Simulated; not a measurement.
Reactions of CH7BN2O (`NBOCN`).

Gas-phase electronic energies from the program, PBE0-D4/def2-TZVP geometries. CCSD(T)/CBS is the MP2 limit (def2-TZVPP, def2-QZVPP) plus CCSD(T) − MP2 in def2-TZVPP, frozen cores. This one scheme is used for every species, atoms too. Functionals use def2-TZVPP. No spin–orbit coupling; open shells (•) take unrestricted orbitals. Spin–orbit coupling would lower the free atoms: a little for B, C, O. One conformer a species, not always the lowest.

```
                                reaction  CCSD(T)/CBS(def2) (kJ/mol)
                     `NBOCN` → `COB(N)N`                        -125
           `NBOCN` + CH₄ → `CBOCN` + NH₃                         109
             `NBOCN` + H₂ → `BOCN` + NH₃                          79
`NBOCN` + fluoromethane → `NBOCCF` + NH₃                         -38
       `NBOCN` + `CCN` → `CCNCN` + `NBO`                           ?
           `NBOCN` + H–F → `NBOCF` + NH₃                          -3
     `NBOCN` + ethanol → `CCOCN` + `NBO`                           ?
    `NBOCN` → B• + C• + 7 H• + 2 N• + O•                        4598
```

Q: Fill in the missing values. (Best estimate.)

A: The calculation gave: `NBOCN` + `CCN` → `CCNCN` + `NBO`: -19.1 kJ/mol; `NBOCN` + ethanol → `CCOCN` + `NBO`: -26.6 kJ/mol.

Largest T1 diagnostic: 0.014, for B•.

Wall-clock times of runs on species here (2 to 15 atoms): PBE0-D4/def2-TZVPP single point (16 runs), 0.05 to 3.3 s each; CCSD(T)/def2-TZVPP single point (16 runs), 0.1 s to 14 min each. They ran on 2 to 4 threads of various AMD EPYC and Arm Neoverse processors (where recorded). Some hosts were shared with other jobs. The program was a development build.
